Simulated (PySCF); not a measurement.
# Ra⁴⁸⁺: ionisation energy

Ra⁴⁸⁺ [Kr] 4d4 (5D) → Ra⁴⁹⁺ [Kr] 4d3 (4F), as a difference of total energies. Calculation: PySCF 2.14, in an even-tempered Gaussian basis (17 s from 6.1 bohr⁻², ratio 2.5; 12 p from 8 bohr⁻², ratio 2.5; 8 d from 8 bohr⁻², ratio 2.5; 4 f from 34 bohr⁻², ratio 2.7; 3 g from 51 bohr⁻², ratio 2.7); no relativity, point nucleus. Correlated levels: outer shells: [Ar] 3d10 frozen; virtual orbitals above 40 to 60 times the deepest correlated orbital energy dropped. The calculations carry no spin-orbit coupling.

```tsv
method	ionisation energy (eV)
UHF	2631.3
LDA	2632.8
PBE	2632.4
PBE0	2632.6
r2SCAN	2632.3
revPBE	2632.4
PW91	2632.7
MP2 (outer shells)	2631.1
SCS-MP2 (outer shells)	2630.8
```

Spin-orbit coupling is strong in these open shells (close to jj coupling). The scalar numbers leave it out and a first-order estimate fails, so it can dominate the gap to the real levels.

The gap to the reference is mostly relativistic.

For comparison: 2662 ± 4 eV (theoretical estimate listed by NIST; NIST Atomic Spectra Database, ionization energies).
